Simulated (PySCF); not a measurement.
The vertical singlet excitations below were computed for one of the candidates. Computed with TDDFT PBE0/def2-SVPD, vertical, gas phase, core orbitals frozen in the response in PySCF 2.14.0, density-fitted response routines. Geometries: GFN2-xTB, one conformer each.

| state | λ (nm) | f |
| --- | --- | --- |
| S1 | 256.7 | 0.012 |
| S2 | 200.1 | 0.0001 |
| S3 | 192.8 | 0.0005 |
| S4 | 188.3 | 0.203 |
| S5 | 184.1 | 0.183 |
| S6 | 178.9 | 0.020 |

Question: Which candidate is it?
A. `[C@H]12C[C@]1(C2)O[SiH2][SiH3]`
B. `O=S(=O)(O)C=C1C=C1`
C. `COC1=C(C)[SiH2][SiH2]1`

Answer: B. Its S1, at 4.83 eV, is the lowest among the candidates; the nearest of the others has S1 at 5.20 eV. S1 is HOMO→LUMO (99%). Löwdin shares by element: HOMO carbon 80% (atoms not listed hold the other 20%); LUMO carbon 86% or more, hydrogen 6% or more. At the same level the other candidates give, for their lowest levels:
- `COC1=C(C)[SiH2][SiH2]1`: 231 nm (f 0.001); 219 nm (f 0.002); 210 nm (f 0.108); 204 nm (f 0.002); 202 nm (f 0.043); T1 4.00 eV; HOMO -6.58, LUMO -0.07 eV
- `[SiH3][SiH2]O[C@]12C[C@H]1C2`: 238 nm (f 0.001); 211 nm (f 0.028); 197 nm (f 0.004); 194 nm (f 0.002); 191 nm (f 0.008); T1 5.11 eV; HOMO -6.61, LUMO -0.38 eV

The values belong to the conformer `[O:1]=[S:2](=[O:3])([OH:4])[CH:5]=[C:6]1[CH:7]=[CH:8]1`: O1–S2–C5–C6 -151°, H–O4–S2–O1 1°.
Triplets come from the Tamm–Dancoff approximation.

Time and hardware: 3 timed runs behind this (TDDFT PBE0/def2-SVPD; inputs of 12 to 17 atoms) needed 33 to 89 s of wall time each, on one thread of various Arm Neoverse processors. The hosts were shared, so the times are rough.
